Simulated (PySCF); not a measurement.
Constitutional and geometric isomers with formula C2H4N2. Isolated molecules, 0 K electronic values unless said otherwise. One relaxed conformer stands for each flexible species; it need not be the lowest. Strings in code marks are SMILES.

Level of theory: PBE-D3(BJ)/def2-TZVP // r2SCAN-D4/def2-TZVP (PySCF). Excitations are Tamm–Dancoff values on a coarser integration grid. The basis has no diffuse functions, so Rydberg states are missing or too high.

```tsv
species	HOMO–LUMO gap (eV)	S1 excitation (TDA) (eV)	LUMO (eV)	S1 oscillator strength	S1–T1 gap (TDA) (eV)
`CNC#N`	___	___	-0.58	___	0.28
`[H]/N=C\C=N/[H]` (N–C–C–N torsion 180°)	3.16	___	-3.14	0.005	0.73
`CN=C=N`	5.96	6.16	-0.38	___	0.78
`N=C=CN`	3.14	3.34	-1.48	0.003	0.49
`[H]/N=C\N=C` (C–N–C–N torsion 67°)	3.67	3.86	-2.45	0.000	0.47
`NC#CN`	4.98	5.04	–	___	___
```

**Question.** Complete the blanks.

**Answer.** 
- `CNC#N`, HOMO–LUMO gap (eV): 5.58
- `CNC#N`, S1 excitation (TDA) (eV): 5.66
- `CNC#N`, S1 oscillator strength: 0.002
- `[H]/N=C\C=N/[H]` (N–C–C–N torsion 180°), S1 excitation (TDA) (eV): 3.52
- `CN=C=N`, S1 oscillator strength: 0.002
- `NC#CN`, S1 oscillator strength: 0.001
- `NC#CN`, S1–T1 gap (TDA) (eV): 0.19
